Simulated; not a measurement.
# Nudged elastic band run: Al2FH5O3

The input (input.yaml):

```yaml
crystal:
  periodic: [false, false, false]
  atoms:
    - { symbol: Al, position_ang: [-0.343104, -0.019339, 0.502458] }
    - { symbol: F, position_ang: [-0.54251, -1.447213, 1.343236] }
    - { symbol: O, position_ang: [1.385597, 0.583159, 0.40092] }
    - { symbol: H, position_ang: [1.91329, 0.555882, -0.402564] }
    - { symbol: O, position_ang: [-1.093312, 0.156331, -1.012271] }
    - { symbol: H, position_ang: [-1.76642, -0.435371, -1.349925] }
    - { symbol: O, position_ang: [-0.491614, 1.378921, 1.687116] }
    - { symbol: Al, position_ang: [1.272295, 2.021455, 1.603403] }
    - { symbol: H, position_ang: [1.987928, 1.745614, 2.991967] }
    - { symbol: H, position_ang: [1.40831, 3.385803, 0.804308] }
    - { symbol: H, position_ang: [-1.056761, 1.378156, 2.464049] }
basis:
  gaussian: { orbitals: def2-SVP }
hamiltonian:
  xc: pbe0
  dispersion: d4
neb:
  order_check: false
  images: 9
  f_tol: 0.05
  max_iterations: 44
  final_atoms:
    - { symbol: Al, position_ang: [0.30550279, -0.22755099, 0.61195929] }
    - { symbol: F, position_ang: [-0.58036477, -1.43830198, 1.3462486] }
    - { symbol: O, position_ang: [1.42861486, -0.6326949, -0.59673311] }
    - { symbol: H, position_ang: [1.705175, -1.52563005, -0.80252123] }
    - { symbol: O, position_ang: [-0.67466935, 1.22497983, 0.06855145] }
    - { symbol: H, position_ang: [-0.8333937, 1.42908274, -0.85768014] }
    - { symbol: O, position_ang: [0.85984895, 0.95212969, 1.90734335] }
    - { symbol: Al, position_ang: [-0.13348775, 2.45603205, 1.37924701] }
    - { symbol: H, position_ang: [-1.24598035, 2.76021995, 2.4696918] }
    - { symbol: H, position_ang: [0.74386258, 3.59111322, 0.69923016] }
    - { symbol: H, position_ang: [1.09859075, 0.71401844, 2.80735981] }
  initial_path:
    images:
      - { positions_ang: [[-0.343104, -0.019339, 0.502458], [-0.54251, -1.447213, 1.343236], [1.385597, 0.583159, 0.40092], [1.91329, 0.555882, -0.402564], [-1.093312, 0.156331, -1.012271], [-1.76642, -0.435371, -1.349925], [-0.491614, 1.378921, 1.687116], [1.272295, 2.021455, 1.603403], [1.987928, 1.745614, 2.991967], [1.40831, 3.385803, 0.804308], [-1.056761, 1.378156, 2.464049]] }
      - { positions_ang: [[-0.269842, -0.01244997, 0.39763131], [-0.44630784, -1.16051321, 1.47786109], [1.42851719, 0.46782531, 0.15131373], [1.90937779, 0.2552739, -0.5227405], [-1.17062489, 0.13483855, -1.00472213], [-1.81491263, -0.50701803, -1.23988521], [-0.37028952, 1.49831194, 1.48297268], [1.15559068, 2.11043492, 1.73840317], [1.81563197, 1.67332998, 3.05621051], [1.27746838, 3.50435029, 1.17471512], [-0.84091013, 1.33901432, 2.32093721]] }
      - { positions_ang: [[-0.19657999, -0.00556095, 0.29280462], [-0.35010568, -0.87381343, 1.61248618], [1.47143738, 0.35249163, -0.09829254], [1.90546558, -0.04533419, -0.64291699], [-1.24793778, 0.1133461, -0.99717326], [-1.86340525, -0.57866505, -1.12984542], [-0.24896504, 1.61770288, 1.27882936], [1.03888636, 2.19941485, 1.87340335], [1.64333593, 1.60104595, 3.12045402], [1.14662676, 3.62289757, 1.54512225], [-0.62505927, 1.29987264, 2.17782543]] }
      - { positions_ang: [[-0.12331799, 0.00132808, 0.18797793], [-0.25390352, -0.58711364, 1.74711127], [1.51435758, 0.23715794, -0.34789881], [1.90155337, -0.34594229, -0.76309349], [-1.32525068, 0.09185365, -0.98962438], [-1.91189788, -0.65031208, -1.01980563], [-0.12764056, 1.73709382, 1.07468604], [0.92218204, 2.28839477, 2.00840352], [1.4710399, 1.52876193, 3.18469753], [1.01578514, 3.74144486, 1.91552937], [-0.4092084, 1.26073096, 2.03471364]] }
      - { positions_ang: [[-0.05005599, 0.00821711, 0.08315124], [-0.15770137, -0.30041386, 1.88173637], [1.55727777, 0.12182426, -0.59750508], [1.89764116, -0.64655039, -0.88326999], [-1.40256357, 0.0703612, -0.98207551], [-1.96039051, -0.72195911, -0.90976583], [-0.00631608, 1.85648476, 0.87054272], [0.80547772, 2.3773747, 2.1434037], [1.29874387, 1.45647791, 3.24894104], [0.88494352, 3.85999214, 2.28593649], [-0.19335754, 1.22158928, 1.89160186]] }
      - { positions_ang: [[0.02320602, 0.01510614, -0.02167545], [-0.06149921, -0.01371407, 2.01636146], [1.60019796, 0.00649057, -0.84711136], [1.89372894, -0.94715848, -1.00344648], [-1.47987646, 0.04886875, -0.97452664], [-2.00888313, -0.79360613, -0.79972604], [0.11500841, 1.9758757, 0.6663994], [0.6887734, 2.46635462, 2.27840387], [1.12644784, 1.38419389, 3.31318455], [0.7541019, 3.97853943, 2.65634362], [0.02249333, 1.1824476, 1.74849007]] }
      - { positions_ang: [[0.07966537, -0.03342529, 0.1050515], [-0.16527232, -0.29863165, 1.88233889], [1.56588134, -0.12134652, -0.79703571], [1.85601816, -1.0628528, -0.96326143], [-1.31883504, 0.28409096, -0.76591102], [-1.77378525, -0.34906836, -0.81131686], [0.26397651, 1.7711265, 0.91458819], [0.52432117, 2.46429011, 2.0985725], [0.6519622, 1.6593991, 3.144486], [0.75205404, 3.90105419, 2.26492093], [0.23771281, 1.08876177, 1.96026402]] }
      - { positions_ang: [[0.13612473, -0.08195671, 0.23177845], [-0.26904543, -0.58354924, 1.74831632], [1.53156472, -0.24918362, -0.74696006], [1.81830737, -1.17854711, -0.92307638], [-1.15779362, 0.51931318, -0.5572954], [-1.53868736, 0.09546942, -0.82290768], [0.41294462, 1.56637729, 1.16277698], [0.35986894, 2.46222559, 1.91874112], [0.17747656, 1.93460431, 2.97578745], [0.75000617, 3.82356894, 1.87349824], [0.4529323, 0.99507594, 2.17203797]] }
      - { positions_ang: [[0.19258408, -0.13048814, 0.35850539], [-0.37281855, -0.86846682, 1.61429374], [1.4972481, -0.37702071, -0.69688441], [1.78059658, -1.29424142, -0.88289133], [-0.99675219, 0.75453539, -0.34867978], [-1.30358947, 0.54000719, -0.8344985], [0.56191273, 1.36162809, 1.41096577], [0.19541671, 2.46016108, 1.73890975], [-0.29700908, 2.20980953, 2.8070889], [0.74795831, 3.7460837, 1.48207554], [0.66815178, 0.9013901, 2.38381192]] }
      - { positions_ang: [[0.24904343, -0.17901956, 0.48523234], [-0.47659166, -1.1533844, 1.48027117], [1.46293148, -0.50485781, -0.64680876], [1.74288579, -1.40993573, -0.84270628], [-0.83571077, 0.98975761, -0.14006416], [-1.06849159, 0.98454497, -0.84608932], [0.71088084, 1.15687889, 1.65915456], [0.03096448, 2.45809656, 1.55907838], [-0.77149471, 2.48501474, 2.63839035], [0.74591044, 3.66859846, 1.09065285], [0.88337127, 0.80770427, 2.59558587]] }
      - { positions_ang: [[0.30550279, -0.22755099, 0.61195929], [-0.58036477, -1.43830198, 1.3462486], [1.42861486, -0.6326949, -0.59673311], [1.705175, -1.52563005, -0.80252123], [-0.67466935, 1.22497983, 0.06855145], [-0.8333937, 1.42908274, -0.85768014], [0.85984895, 0.95212969, 1.90734335], [-0.13348775, 2.45603205, 1.37924701], [-1.24598035, 2.76021995, 2.4696918], [0.74386258, 3.59111322, 0.69923016], [1.09859075, 0.71401844, 2.80735981]] }
```

Command:

```bash
$ dft run input.yaml --threads 4 --pin off --max-ram 5120MiB --backend cpu --events-out ev --progress --plain --runs-dir out
```

Output, in part (warnings, iteration lines):

```
NEB end point (image 0): max|allowed force component| = 2.418e-2 eV/Å (the criterion of neb.relax_end_points is 1.000e-2)
NEB end point (image 10): max|allowed force component| = 2.298e-2 eV/Å (the criterion of neb.relax_end_points is 1.000e-2)
NEB iter   1: max|band force component| = 6.067e1 eV/Å  barrier→ = 25.7274 eV  barrier← = 25.7274 eV  Δτ_max = 0.2000 Å  (282 SCF iters)
NEB iter   2: max|band force component| = 1.869e1 eV/Å  barrier→ = 7.4235 eV  barrier← = 7.4235 eV  Δτ_max = 0.2000 Å  (286 SCF iters)
NEB iter   3: max|band force component| = 9.886e0 eV/Å  barrier→ = 4.5937 eV  barrier← = 4.5937 eV  Δτ_max = 0.1987 Å  (263 SCF iters)
NEB iter   4: max|band force component| = 3.765e0 eV/Å  barrier→ = 2.8013 eV  barrier← = 2.8014 eV  Δτ_max = 0.1991 Å  (258 SCF iters)
NEB iter   5: max|band force component| = 1.788e0 eV/Å  barrier→ = 2.5644 eV  barrier← = 2.5645 eV  Δτ_max = 0.1988 Å  (250 SCF iters)
NEB iter   6: max|band force component| = 1.228e0 eV/Å  barrier→ = 2.4399 eV  barrier← = 2.4400 eV  Δτ_max = 0.2000 Å  (253 SCF iters)
NEB iter   7: max|band force component| = 8.014e-1 eV/Å  barrier→ = 2.2080 eV  barrier← = 2.2080 eV  Δτ_max = 0.2000 Å  (246 SCF iters)
NEB iter   8: max|band force component| = 5.799e-1 eV/Å  barrier→ = 2.0443 eV  barrier← = 2.0444 eV  Δτ_max = 0.2000 Å  (242 SCF iters)
NEB iter   9: max|band force component| = 4.067e-1 eV/Å  barrier→ = 1.9351 eV  barrier← = 1.9352 eV  CI = image 5  Δτ_max = 0.2000 Å  (239 SCF iters)
NEB iter  10: max|band force component| = 3.551e-1 eV/Å  barrier→ = 1.8926 eV  barrier← = 1.8926 eV  CI = image 5  Δτ_max = 0.2000 Å  (242 SCF iters)
NEB iter  11: max|band force component| = 2.785e-1 eV/Å  barrier→ = 1.8408 eV  barrier← = 1.8409 eV  CI = image 5  Δτ_max = 0.2000 Å  (240 SCF iters)
NEB iter  12: max|band force component| = 2.821e-1 eV/Å  barrier→ = 1.7809 eV  barrier← = 1.7810 eV  CI = image 5  Δτ_max = 0.1998 Å  (243 SCF iters)
NEB iter  13: max|band force component| = 5.330e-1 eV/Å  barrier→ = 1.7296 eV  barrier← = 1.7297 eV  CI = image 5  Δτ_max = 0.1004 Å  (246 SCF iters)
NEB iter  14: max|band force component| = 3.724e-1 eV/Å  barrier→ = 1.7084 eV  barrier← = 1.7085 eV  CI = image 5  Δτ_max = 0.1015 Å  (249 SCF iters)
NEB iter  15: max|band force component| = 3.401e-1 eV/Å  barrier→ = 1.6905 eV  barrier← = 1.6906 eV  CI = image 5  Δτ_max = 0.1005 Å  (248 SCF iters)
NEB iter  16: max|band force component| = 3.394e-1 eV/Å  barrier→ = 1.6825 eV  barrier← = 1.6825 eV  CI = image 5  Δτ_max = 0.1014 Å  (243 SCF iters)
NEB iter  17: max|band force component| = 2.404e-1 eV/Å  barrier→ = 1.6762 eV  barrier← = 1.6762 eV  CI = image 5  Δτ_max = 0.1014 Å  (245 SCF iters)
NEB iter  18: max|band force component| = 1.979e-1 eV/Å  barrier→ = 1.6716 eV  barrier← = 1.6717 eV  CI = image 5  Δτ_max = 0.1006 Å  (238 SCF iters)
NEB iter  19: max|band force component| = 1.925e-1 eV/Å  barrier→ = 1.6672 eV  barrier← = 1.6673 eV  CI = image 5  Δτ_max = 0.1002 Å  (244 SCF iters)
NEB iter  20: max|band force component| = 1.625e-1 eV/Å  barrier→ = 1.6635 eV  barrier← = 1.6636 eV  CI = image 5  Δτ_max = 0.0999 Å  (245 SCF iters)
NEB iter  21: max|band force component| = 1.207e-1 eV/Å  barrier→ = 1.6609 eV  barrier← = 1.6610 eV  CI = image 5  Δτ_max = 0.0997 Å  (243 SCF iters)
NEB iter  22: max|band force component| = 1.531e-1 eV/Å  barrier→ = 1.6591 eV  barrier← = 1.6591 eV  CI = image 5  Δτ_max = 0.0502 Å  (242 SCF iters)
NEB iter  23: max|band force component| = 9.422e-2 eV/Å  barrier→ = 1.6575 eV  barrier← = 1.6575 eV  CI = image 5  Δτ_max = 0.0502 Å  (245 SCF iters)
NEB iter  24: max|band force component| = 1.357e-1 eV/Å  barrier→ = 1.6556 eV  barrier← = 1.6556 eV  CI = image 5  Δτ_max = 0.0251 Å  (244 SCF iters)
NEB iter  25: max|band force component| = 1.059e-1 eV/Å  barrier→ = 1.6542 eV  barrier← = 1.6543 eV  CI = image 5  Δτ_max = 0.0251 Å  (244 SCF iters)
NEB iter  26: max|band force component| = 7.352e-2 eV/Å  barrier→ = 1.6527 eV  barrier← = 1.6528 eV  CI = image 5  Δτ_max = 0.0251 Å  (248 SCF iters)
NEB iter  27: max|band force component| = 7.367e-2 eV/Å  barrier→ = 1.6510 eV  barrier← = 1.6511 eV  CI = image 5  Δτ_max = 0.0250 Å  (240 SCF iters)
NEB iter  28: max|band force component| = 7.849e-2 eV/Å  barrier→ = 1.6491 eV  barrier← = 1.6491 eV  CI = image 5  Δτ_max = 0.0251 Å  (238 SCF iters)
NEB iter  29: max|band force component| = 8.941e-2 eV/Å  barrier→ = 1.6467 eV  barrier← = 1.6468 eV  CI = image 5  Δτ_max = 0.0250 Å  (236 SCF iters)
NEB iter  30: max|band force component| = 1.059e-1 eV/Å  barrier→ = 1.6440 eV  barrier← = 1.6441 eV  CI = image 5  Δτ_max = 0.0250 Å  (234 SCF iters)
NEB iter  31: max|band force component| = 9.100e-2 eV/Å  barrier→ = 1.6408 eV  barrier← = 1.6408 eV  CI = image 5  Δτ_max = 0.0501 Å  (245 SCF iters)
NEB iter  32: max|band force component| = 1.168e-1 eV/Å  barrier→ = 1.6323 eV  barrier← = 1.6323 eV  CI = image 5  Δτ_max = 0.0501 Å  (242 SCF iters)
NEB iter  33: max|band force component| = 1.545e-1 eV/Å  barrier→ = 1.6200 eV  barrier← = 1.6201 eV  CI = image 5  Δτ_max = 0.0251 Å  (249 SCF iters)
NEB iter  34: max|band force component| = 1.697e-1 eV/Å  barrier→ = 1.6118 eV  barrier← = 1.6118 eV  CI = image 5  Δτ_max = 0.0125 Å  (252 SCF iters)
NEB iter  35: max|band force component| = 1.871e-1 eV/Å  barrier→ = 1.6071 eV  barrier← = 1.6071 eV  CI = image 5  Δτ_max = 0.0250 Å  (235 SCF iters)
NEB iter  36: max|band force component| = 2.143e-1 eV/Å  barrier→ = 1.5966 eV  barrier← = 1.5967 eV  CI = image 5  Δτ_max = 0.0501 Å  (238 SCF iters)
NEB iter  37: max|band force component| = 2.733e-1 eV/Å  barrier→ = 1.5709 eV  barrier← = 1.5710 eV  CI = image 5  Δτ_max = 0.1005 Å  (242 SCF iters)
NEB iter  38: max|band force component| = 3.933e-1 eV/Å  barrier→ = 1.4991 eV  barrier← = 1.4992 eV  CI = image 5  Δτ_max = 0.2000 Å  (243 SCF iters)
NEB iter  39: max|band force component| = 6.623e-1 eV/Å  barrier→ = 1.2835 eV  barrier← = 1.2836 eV  CI = image 5  Δτ_max = 0.2000 Å  (248 SCF iters)
NEB iter  40: max|band force component| = 1.388e0 eV/Å  barrier→ = 1.1615 eV  barrier← = 1.1615 eV  CI = image 5  Δτ_max = 0.1001 Å  (253 SCF iters)
NEB iter  41: max|band force component| = 6.839e-1 eV/Å  barrier→ = 1.1256 eV  barrier← = 1.1256 eV  CI = image 5  Δτ_max = 0.1987 Å  (248 SCF iters)
NEB iter  42: max|band force component| = 4.160e-1 eV/Å  barrier→ = 1.1423 eV  barrier← = 1.1424 eV  CI = image 5  Δτ_max = 0.1950 Å  (254 SCF iters)
NEB iter  43: max|band force component| = 7.178e-1 eV/Å  barrier→ = 1.1288 eV  barrier← = 1.1288 eV  CI = image 5  Δτ_max = 0.0990 Å  (254 SCF iters)
NEB iter  44: max|band force component| = 2.032e-1 eV/Å  barrier→ = 1.1228 eV  barrier← = 1.1229 eV  CI = image 5  Δτ_max = 0.1288 Å  (248 SCF iters)
Error: NEB band did not converge after 44 iterations: max|band force component| = 2.03e-1 eV/Å (threshold 5.0e-2); raise `neb.max_iterations` in a new run, which can start from the last band evaluated (`neb.initial_path`, with `crystal.atoms` and `neb.final_atoms` set to its first and last images), …
```

It did not converge within its limit. The band didn't meet its force threshold, so its energies are provisional: the largest band force was still 0.20 eV/Å, and over the last iterations the top moved between 1.12 and 1.14 eV. The orbitals stay closed-shell, which can raise the energy where a bond breaks towards radicals; this wasn't checked here.

Final band (atoms are numbered from 1 in the order of the input):

```
image  path coordinate (Å)  energy (eV)  O3–Al8 (Å)  O5–Al8 (Å)
    0                 0.00         0.00        1.88        3.99
    1                 0.85         0.05        1.88        3.80
    2                 1.70         0.14        1.88        3.73
    3                 2.55         0.35        1.90        3.37
    4                 3.40         0.83        1.92        2.85
    5                 4.26         1.12        1.96        2.28
    6                 5.44         0.97        2.25        1.98
    7                 6.62         0.49        3.23        1.89
    8                 7.81         0.16        3.75        1.88
    9                 8.99         0.11        3.61        1.89
   10                10.17         0.00        3.99        1.88
```

Time of the run: 20 min on 4 threads of Intel(R) Xeon(R) Platinum 8259CL CPU @ 2.50GHz (Skylake/Cascade Lake), with other jobs on the host, peak memory 0.33 GiB.
